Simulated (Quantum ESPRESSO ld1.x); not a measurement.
The numbers below are computed, except where a source is named.
Bk4+, configuration [Rn] 5f7. Level of theory: Dirac Kohn-Sham, revPBE, spin-unpolarised, spherical densities, point nucleus; open shells fill j = l - 1/2 first (ld1.x of Quantum ESPRESSO 7.5).

Spin-orbit splittings of the eigenvalues, e(l+1/2) - e(l-1/2), with zeta = 2 splitting/(2l+1) and mean radii in bohr:

2p: occ. 6; splitting (eV) 5002; zeta (eV) 3335; <r> j=l-1/2 0.04175; <r> j=l+1/2 0.05271
3p: occ. 6; splitting (eV) 1169; zeta (eV) 779.2; <r> j=l-1/2 0.1270; <r> j=l+1/2 0.1467
3d: occ. 10; splitting (eV) 229.3; zeta (eV) 91.71; <r> j=l-1/2 0.1261; <r> j=l+1/2 0.1317
4p: occ. 6; splitting (eV) 312.8; zeta (eV) 208.6; <r> j=l-1/2 0.2909; <r> j=l+1/2 0.3287
4d: occ. 10; splitting (eV) 56.34; zeta (eV) 22.53; <r> j=l-1/2 0.3234; <r> j=l+1/2 0.3344
4f: occ. 14; splitting (eV) 15.33; zeta (eV) 4.380; <r> j=l-1/2 0.3189; <r> j=l+1/2 0.3242
5p: occ. 6; splitting (eV) 78.77; zeta (eV) 52.52; <r> j=l-1/2 0.6215; <r> j=l+1/2 0.7011
5d: occ. 10; splitting (eV) 11.78; zeta (eV) 4.713; <r> j=l-1/2 0.7711; <r> j=l+1/2 0.7982
5f: occ. 7; splitting (eV) 1.675; zeta (eV) 0.4785; <r> j=l-1/2 1.105; <r> j=l+1/2 1.131
6p: occ. 6; splitting (eV) 13.91; zeta (eV) 9.275; <r> j=l-1/2 1.427; <r> j=l+1/2 1.638

Run time: the calculation behind this took 1.1 s (wall time) on one thread (processor not recorded).
